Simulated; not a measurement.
Nudged elastic band run: Cl₂H₆OSi₂

The input (input.yaml):

```yaml
crystal:
  periodic: [false, false, false]
  atoms:
    - { symbol: Si, position_ang: [-0.552168, 0.833449, -0.942213] }
    - { symbol: Si, position_ang: [1.039401, -0.832387, -0.4954] }
    - { symbol: Cl, position_ang: [-0.267727, 1.53265, -2.889346] }
    - { symbol: Cl, position_ang: [-0.212043, 2.458021, 0.344336] }
    - { symbol: H, position_ang: [-1.98024, 0.457867, -0.841871] }
    - { symbol: H, position_ang: [-0.683064, -1.053683, 2.217575] }
    - { symbol: O, position_ang: [-0.961036, -0.288683, 1.697153] }
    - { symbol: H, position_ang: [0.363155, -2.145136, -0.272648] }
    - { symbol: H, position_ang: [1.845563, -0.46954, 0.706874] }
    - { symbol: H, position_ang: [1.966435, -0.968181, -1.659633] }
    - { symbol: H, position_ang: [-0.558479, 0.475723, 2.135272] }
basis:
  gaussian: { orbitals: def2-SVP }
hamiltonian:
  xc: b3lyp
  dispersion: d4
neb:
  order_check: false
  images: 2
  f_tol: 0.03
  max_iterations: 60
  climbing: false
  final_atoms:
    - { symbol: Si, position_ang: [-1.50765385, 1.37314925, -0.35929969] }
    - { symbol: Si, position_ang: [1.64962792, -1.33533876, 0.12610102] }
    - { symbol: Cl, position_ang: [-1.144911, 0.03068606, -1.89783912] }
    - { symbol: Cl, position_ang: [0.18722617, 2.53818636, -0.1492939] }
    - { symbol: H, position_ang: [-2.66055423, 2.22143956, -0.70109137] }
    - { symbol: H, position_ang: [0.54318806, -0.88041171, 1.02203871] }
    - { symbol: O, position_ang: [-1.86509517, 0.57895343, 1.03227626] }
    - { symbol: H, position_ang: [1.17178736, -2.49903429, -0.66942805] }
    - { symbol: H, position_ang: [2.79341655, -1.74981979, 0.98792248] }
    - { symbol: H, position_ang: [2.05627672, -0.2162719, -0.76153479] }
    - { symbol: H, position_ang: [-1.22351153, -0.06143821, 1.37024747] }
  initial_path:
    images:
      - { positions_ang: [[-0.552168, 0.833449, -0.942213], [1.039401, -0.832387, -0.4954], [-0.267727, 1.53265, -2.889346], [-0.212043, 2.458021, 0.344336], [-1.98024, 0.457867, -0.841871], [-0.683064, -1.053683, 2.217575], [-0.961036, -0.288683, 1.697153], [0.363155, -2.145136, -0.272648], [1.845563, -0.46954, 0.706874], [1.966435, -0.968181, -1.659633], [-0.558479, 0.475723, 2.135272]] }
      - { positions_ang: [[-0.70261485, 0.79186599, -0.64730772], [1.08565282, -0.94489245, -0.37955967], [-0.42844182, 1.17830054, -2.68430515], [-0.12001075, 2.51052585, 0.27166155], [-2.1476254, 0.66774162, -0.6424617], [-0.22149118, -0.7285954, 1.49607286], [-1.03110571, -0.06857155, 1.51189397], [0.52526699, -2.27061332, -0.53414986], [1.8895263, -0.9393213, 0.84841902], [2.05290341, -0.73253893, -1.43462079], [-0.90226282, 0.53619895, 2.19445649]] }
      - { positions_ang: [[-1.02111013, 0.97176607, -0.45300328], [1.28906179, -1.11254304, -0.17239266], [-0.72083649, 0.67764589, -2.35380286], [0.01307897, 2.53724763, 0.10711826], [-2.37439681, 1.25559914, -0.59553516], [0.18725951, -0.6708383, 1.09756076], [-1.33245877, 0.22064059, 1.29026839], [0.79481111, -2.38857942, -0.66640988], [2.20547748, -1.36608123, 0.94210184], [2.08285065, -0.48190256, -1.13525472], [-1.12394033, 0.35714522, 1.93944831]] }
      - { positions_ang: [[-1.50765385, 1.37314925, -0.35929969], [1.64962792, -1.33533876, 0.12610102], [-1.144911, 0.03068606, -1.89783912], [0.18722617, 2.53818636, -0.1492939], [-2.66055423, 2.22143956, -0.70109137], [0.54318806, -0.88041171, 1.02203871], [-1.86509517, 0.57895343, 1.03227626], [1.17178736, -2.49903429, -0.66942805], [2.79341655, -1.74981979, 0.98792248], [2.05627672, -0.2162719, -0.76153479], [-1.22351153, -0.06143821, 1.37024747]] }
```

Launched with:

```bash
$ dft run input.yaml --threads 2 --pin off --max-ram 3072MiB --backend cpu --events-out ev --progress --plain --runs-dir out
```

Output, in part (warnings, iteration lines, the closing report on the highest movable image, with atoms numbered from 0):

```
NEB end point (image 0): max|allowed force component| = 2.604e-2 eV/Å (the criterion of neb.relax_end_points is 1.000e-2)
NEB end point (image 3): max|allowed force component| = 1.642e-2 eV/Å (the criterion of neb.relax_end_points is 1.000e-2)
NEB iter   1: max|band force component| = 4.055e1 eV/Å  barrier→ = 7.1957 eV  barrier← = 8.1743 eV  Δτ_max = 0.2000 Å  (100 SCF iters)
NEB iter   2: max|band force component| = 3.527e0 eV/Å  barrier→ = 1.3479 eV  barrier← = 2.3266 eV  Δτ_max = 0.2000 Å  (56 SCF iters)
NEB iter   3: max|band force component| = 2.083e0 eV/Å  barrier→ = 0.5253 eV  barrier← = 1.5040 eV  Δτ_max = 0.1842 Å  (53 SCF iters)
NEB iter   4: max|band force component| = 1.231e0 eV/Å  barrier→ = 0.3287 eV  barrier← = 1.3073 eV  Δτ_max = 0.0681 Å  (53 SCF iters)
NEB iter   5: max|band force component| = 6.938e-1 eV/Å  barrier→ = 0.2843 eV  barrier← = 1.2630 eV  Δτ_max = 0.1408 Å  (47 SCF iters)
NEB iter   6: max|band force component| = 2.245e-1 eV/Å  barrier→ = 0.2236 eV  barrier← = 1.2023 eV  Δτ_max = 0.1300 Å  (50 SCF iters)
NEB iter   7: max|band force component| = 3.641e-1 eV/Å  barrier→ = 0.1750 eV  barrier← = 1.1537 eV  Δτ_max = 0.0664 Å  (47 SCF iters)
NEB iter   8: max|band force component| = 2.720e-1 eV/Å  barrier→ = 0.1511 eV  barrier← = 1.1298 eV  Δτ_max = 0.0660 Å  (46 SCF iters)
NEB iter   9: max|band force component| = 8.177e-2 eV/Å  barrier→ = 0.1288 eV  barrier← = 1.1075 eV  Δτ_max = 0.1327 Å  (47 SCF iters)
NEB iter  10: max|band force component| = 1.751e-1 eV/Å  barrier→ = 0.0971 eV  barrier← = 1.0758 eV  Δτ_max = 0.0660 Å  (51 SCF iters)
NEB iter  11: max|band force component| = 1.822e-1 eV/Å  barrier→ = 0.0805 eV  barrier← = 1.0592 eV  Δτ_max = 0.0329 Å  (46 SCF iters)
NEB iter  12: max|band force component| = 1.183e-1 eV/Å  barrier→ = 0.0741 eV  barrier← = 1.0527 eV  Δτ_max = 0.0276 Å  (47 SCF iters)
NEB iter  13: max|band force component| = 8.841e-2 eV/Å  barrier→ = 0.0720 eV  barrier← = 1.0506 eV  Δτ_max = 0.0187 Å  (45 SCF iters)
NEB iter  14: max|band force component| = 6.698e-2 eV/Å  barrier→ = 0.0741 eV  barrier← = 1.0528 eV  Δτ_max = 0.0195 Å  (45 SCF iters)
NEB iter  15: max|band force component| = 4.740e-2 eV/Å  barrier→ = 0.0754 eV  barrier← = 1.0541 eV  Δτ_max = 0.0284 Å  (45 SCF iters)
NEB iter  16: max|band force component| = 4.974e-2 eV/Å  barrier→ = 0.0756 eV  barrier← = 1.0543 eV  Δτ_max = 0.0142 Å  (46 SCF iters)
NEB iter  17: max|band force component| = 4.435e-2 eV/Å  barrier→ = 0.0749 eV  barrier← = 1.0536 eV  Δτ_max = 0.0142 Å  (47 SCF iters)
NEB iter  18: max|band force component| = 3.477e-2 eV/Å  barrier→ = 0.0738 eV  barrier← = 1.0525 eV  Δτ_max = 0.0142 Å  (47 SCF iters)
NEB iter  19: max|band force component| = 2.629e-2 eV/Å  barrier→ = 0.0732 eV  barrier← = 1.0519 eV  Δτ_max = 0.0000 Å  (96 SCF iters)
Total energy: -42935.75783003 eV, -1577.8599973515 hartree
Atom 0 at    -0.663926     0.610327    -0.771822 Å, force     0.047945    -0.029360    -0.050759 eV/Å
Atom 1 at     1.026808    -1.009513    -0.554556 Å, force    -0.025291     0.019637    -0.033043 eV/Å
Atom 2 at    -0.583010     0.947514    -2.843794 Å, force    -0.007310     0.037598    -0.047971 eV/Å
Atom 3 at    -0.100492     2.432417     0.115451 Å, force     0.013224    -0.028270     0.003670 eV/Å
Atom 4 at    -2.089439     0.351235    -0.477545 Å, force     0.044584    -0.041742     0.008036 eV/Å
Atom 5 at     0.010673    -0.241419     2.131991 Å, force    -0.074463     0.003689     0.085333 eV/Å
Atom 6 at    -0.887940     0.014365     1.874490 Å, force     0.055099    -0.024034     0.055645 eV/Å
Atom 7 at     0.733906    -2.128998    -1.493254 Å, force     0.005112    -0.011199    -0.005423 eV/Å
Atom 8 at     1.209443    -1.577939     0.817078 Å, force    -0.047074     0.069844    -0.003607 eV/Å
Atom 9 at     2.298725    -0.338349    -0.949194 Å, force    -0.008246    -0.007525    -0.027194 eV/Å
Atom 10 at    -0.954950     0.940462     2.151255 Å, force    -0.003579     0.011362     0.015312 eV/Å
Dipole moment:     0.145130    -0.161141     0.535879 e Å
```

The run converged. No image climbed, so the highest image needn't sit at the top of the path. A band with more images between the same ends climbed to 1.94 eV, so this one has probably stepped over the top. So few images can step over the top or miss a turn of the path. The orbitals stay closed-shell, which can raise the energy where a bond breaks towards radicals; this wasn't checked here.

Final band (atoms are numbered from 1 in the order of the input):

| image | path coordinate (Å) | energy (kcal/mol) | Si1–Si2 (Å) | H6–O7 (Å) | Si1–O7 (Å) |
| --- | --- | --- | --- | --- | --- |
| 0 | 0.00 | 0.0 | 2.35 | 0.97 | 2.90 |
| 1 | 2.57 | 1.7 | 2.35 | 0.97 | 2.72 |
| 2 | 5.14 | 1.3 | 3.50 | 2.07 | 1.67 |
| 3 | 7.71 | -22.6 | 4.19 | 2.82 | 1.64 |

The run took 98 s on 2 threads of Intel(R) Xeon(R) 6975P-C (Granite Rapids) (shared host), peak memory 0.31 GiB.
